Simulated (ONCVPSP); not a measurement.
## PBE ONCV dataset for Al (Z = 13), scalar-relativistic all-electron reference.

ONCVPSP 4.0.1 was run on this input:

```
# ATOM AND REFERENCE CONFIGURATION
# atsym  z   nc   nv     iexc    psfile
  Al 13.00    3    2        4      upf
#
#   n    l    f
    1    0    2.00
    2    0    2.00
    2    1    6.00
    3    0    1.00
    3    1    2.00
#
# PSEUDOPOTENTIAL AND OPTIMIZATION
# lmax
    2
#
#   l,   rc,      ep,       ncon, nbas, qcut
    0    2.05    0.00    3    7    3.60
    1    2.65    0.00    4    7    3.10
    2    2.00    0.24    3    7    5.30
#
# LOCAL POTENTIAL
# lloc, lpopt,  rc(5),   dvloc0
    4    5    1.45    0.00
#
# VANDERBILT-KLEINMAN-BYLANDER PROJECTORs
# l, nproj, debl
    0    2    3.20
    1    2    1.10
    2    2    1.60
#
# MODEL CORE CHARGE
# icmod, fcfact, rcfact
    3    2.00    1.00
#
# LOG DERIVATIVE ANALYSIS
# epsh1, epsh2, depsh
   -2.00    5.00    0.02
#
# OUTPUT GRID
# rlmax, drl
    6.00    0.01
#
# TEST CONFIGURATIONS
# ncnf
    4
# nvcnf
#   n    l    f
    2
    3    0    2.00
    3    1    1.00
#
    2
    3    0    2.00
    3    1    0.00
#
    2
    3    0    1.00
    3    1    0.00
#
    2
    3    0    2.00
    3    1    0.50
#
```

Command:

```bash
oncvpsp.x < Al.dat > Al.out
```

Output (shortened: citation, most of the input echo, consistency checks and plot data are left out):

```
ONCVPSP  (Optimized Norm-Conservinng Vanderbilt PSeudopotential)
scalar-relativistic version 4.0.1

#   n    l    f        energy (Ha)
    1    0    2.00    -5.5602314E+01
    2    0    2.00    -4.0418316E+00
    2    1    6.00    -2.6257584E+00
    3    0    1.00    -3.1508232E-01
    3    1    2.00    -1.2285761E-01

Reference configufation results
  iterations    24
  all-electron total energy (Ha)   -2.42495805D+02

Begin loop to  construct optimized pseudo wave functions
and semi-local pseudopoentials for all angular momenta

   Wellstate for l =  0  n =  5
     eigenvalue =   2.8849
     asymptotic potential =   3.3849
     half-point radius =  3.3672

Calculating optimized projector #   1

 for l=   0

    Fraction of norm inside rc  0.362539
    Optimizing pswf for qcut=   3.60 a_B^-1,  ecut=   6.49 Ha
    Residual kinetic energy error=  1.50D-04 Ha

    Energy error per electron        Cutoff
         Ha          eV             Ha
         0.01000     0.27211        3.15
         0.00100     0.02721        5.07
         0.00010     0.00272        7.68
         0.00001     0.00027       30.99

Calculating optimized projector #   2

 for l=   0

    Fraction of norm inside rc  0.155406
    Optimizing pswf for qcut=   3.60 a_B^-1,  ecut=   6.49 Ha
    Residual kinetic energy error=  3.80D-02 Ha

    Energy error per electron        Cutoff
         Ha          eV             Ha
         0.01000     0.27211        7.93
         0.00100     0.02721       32.45
         0.00010     0.00272       46.61
         0.00001     0.00027       81.67

   Wellstate for l =  1  n =  5
     eigenvalue =   0.9771
     asymptotic potential =   1.4771
     half-point radius =  6.1121

Calculating optimized projector #   1

 for l=   1

    Fraction of norm inside rc  0.376549
    Optimizing pswf for qcut=   3.10 a_B^-1,  ecut=   4.81 Ha
    Residual kinetic energy error=  2.65D-05 Ha

    Energy error per electron        Cutoff
         Ha          eV             Ha
         0.01000     0.27211        1.32
         0.00100     0.02721        2.12
         0.00010     0.00272        2.86
         0.00001     0.00027        9.79

Calculating optimized projector #   2

 for l=   1

    Fraction of norm inside rc  0.154992
    Optimizing pswf for qcut=   3.10 a_B^-1,  ecut=   4.81 Ha
    Residual kinetic energy error=  1.43D-04 Ha

    Energy error per electron        Cutoff
         Ha          eV             Ha
         0.01000     0.27211        2.33
         0.00100     0.02721        2.87
         0.00010     0.00272        5.68
         0.00001     0.00027       14.76

   Wellstate for l =  2  n =  3
     eigenvalue =   0.2400
     asymptotic potential =   0.7400
     half-point radius =  4.6782

   Wellstate for l =  2  n =  5
     eigenvalue =   1.8400
     asymptotic potential =   2.3400
     half-point radius =  4.6406

Calculating optimized projector #   1

 for l=   2

    Fraction of norm inside rc  0.165015
    Optimizing pswf for qcut=   5.30 a_B^-1,  ecut=  14.02 Ha
    Residual kinetic energy error=  2.10D-05 Ha

    Energy error per electron        Cutoff
         Ha          eV             Ha
         0.01000     0.27211        5.07
         0.00100     0.02721        8.98
         0.00010     0.00272       12.03
         0.00001     0.00027       20.17

Calculating optimized projector #   2

 for l=   2

    Fraction of norm inside rc  0.182557
    Optimizing pswf for qcut=   5.30 a_B^-1,  ecut=  14.02 Ha
    Residual kinetic energy error=  8.82D-04 Ha

    Energy error per electron        Cutoff
         Ha          eV             Ha
         0.01000     0.27211       10.33
         0.00100     0.02721       13.89
         0.00010     0.00272       29.28
         0.00001     0.00027       59.60

Construct Vanderbilt / Kleinmman-Bylander projectors

B matrix Hermiticity error, ll=   0
   1   2   -1.1436E-04

  Orthonormal projector coefficients  4.3952E+00  7.8268E-01

B matrix Hermiticity error, ll=   1
   1   2   -2.4291E-05

  Orthonormal projector coefficients  1.3505E+00  1.9391E-01

B matrix Hermiticity error, ll=   2
   1   2   -2.8558E-05

  Orthonormal projector coefficients -1.8828E+00 -5.0087E-01

Model core correction analysis
  based on d2Exc/dn_idn_j

d2excae - all-electron derivatives

   -3.919381D-02   -2.922453D-02
   -2.922457D-02   -2.844093D-02

d2excps - pseudofunction derivatives with no core correction

   -4.444336D-02   -3.135521D-02
   -3.136549D-02   -2.909562D-02

rms 2nd derivative error    3.045887E-03

rmatch, rhocmatch    1.4371    0.2841

Teter function model core charge with specified parameters

d2excps - pseudofunction derivatives with core correction

   -4.352005D-02   -3.097738D-02
   -3.098867D-02   -2.895221D-02

rms 2nd derivative error    2.508105E-03

Pseudoatom total energy   -1.752987

Diagnostic tests using Vanderbilt-Kleinman-Bylander pseudopotentials
  1 or more projectors used as specified by nproj input data

   l    rcore       rmatch      e in        delta e   norm test  slope test

   0   2.0575555   2.1200274  -0.3150823   0.0000154   1.0000352   1.0010714
   0   2.0575555   2.1200274   2.8849177   0.0002678   1.0000761   1.0000761

   1   2.6611217   2.7419191  -0.1228576  -0.0000001   1.0000098   1.0000220
   1   2.6611217   2.7419191   0.9771424   0.0000021   1.0000774   1.0000774

   2   2.0089061   2.0699009   0.2400000  -0.0000563   1.0000032   1.0000032
   2   2.0089061   2.0699009   1.8400000   0.0000052   1.0001231   1.0001231

 Testing for bound ghosts
   n   l    E NL Schr. Eq   E Basis Diag.   E Cutoff

   1   0       -0.315067       -0.310963     44.07

   2   1       -0.122858       -0.119134     31.20

 Testing for highly-localized positive-energy ghosts
       l    <radius>/rc     E Basis Diag.   E Cutoff

       0        0.975399        4.902617     44.07  WARNING - GHOST(+)

Test configuration 0

   n   l     f        eae           eps        diff
   1   0  2.0000  -55.60231378
   2   0  2.0000   -4.04183156
   2   1  6.0000   -2.62575839
   3   0  1.0000   -0.31508232   -0.31506697    1.54D-05
   3   1  2.0000   -0.12285761   -0.12285775   -1.44D-07

    Total energies and differences
      AE_ref= -2.42495805D+02  AE_tst= -2.42495805D+02  dif=  0.00D+00
      PS_ref= -1.75298714D+00  PS_tst= -1.75298714D+00  dif= -8.88D-16
      PSP excitation error=  8.88D-16

Test configuration 1

   n   l     f        eae           eps        diff
   1   0  2.0000  -55.53353116
   2   0  2.0000   -3.97499583
   2   1  6.0000   -2.55933530
   3   0  2.0000   -0.28491419   -0.28519237   -2.78D-04
   3   1  1.0000   -0.09966782   -0.09968954   -2.17D-05

    Total energies and differences
      AE_ref= -2.42495805D+02  AE_tst= -2.42684666D+02  dif= -1.89D-01
      PS_ref= -1.75298714D+00  PS_tst= -1.94199183D+00  dif= -1.89D-01
      PSP excitation error=  1.43D-04

Test configuration 2

   n   l     f        eae           eps        diff
   1   0  2.0000  -55.84548693
   2   0  2.0000   -4.28139008
   2   1  6.0000   -2.86614977
   3   0  2.0000   -0.54427607   -0.54509125   -8.15D-04

    Total energies and differences
      AE_ref= -2.42495805D+02  AE_tst= -2.42472946D+02  dif=  2.29D-02
      PS_ref= -1.75298714D+00  PS_tst= -1.73000589D+00  dif=  2.30D-02
      PSP excitation error= -1.22D-04

Test configuration 3

   n   l     f        eae           eps        diff
   1   0  2.0000  -56.31071886
   2   0  2.0000   -4.73212529
   2   1  6.0000   -3.31704612
   3   0  1.0000   -0.87271849   -0.87094029    1.78D-03

    Total energies and differences
      AE_ref= -2.42495805D+02  AE_tst= -2.41766424D+02  dif=  7.29D-01
      PS_ref= -1.75298714D+00  PS_tst= -1.02320869D+00  dif=  7.30D-01
      PSP excitation error= -3.98D-04

Test configuration 4

   n   l     f        eae           eps        diff
   1   0  2.0000  -55.67649395
   2   0  2.0000   -4.11605573
   2   1  6.0000   -2.70055887
   3   0  2.0000   -0.40769662   -0.40818453   -4.88D-04
   3   1  0.5000   -0.20951108   -0.20974063   -2.30D-04

    Total energies and differences
      AE_ref= -2.42495805D+02  AE_tst= -2.42608023D+02  dif= -1.12D-01
      PS_ref= -1.75298714D+00  PS_tst= -1.86528887D+00  dif= -1.12D-01
      PSP excitation error=  8.39D-05
```

The run took about 2.5 s on one core of a shared server CPU.
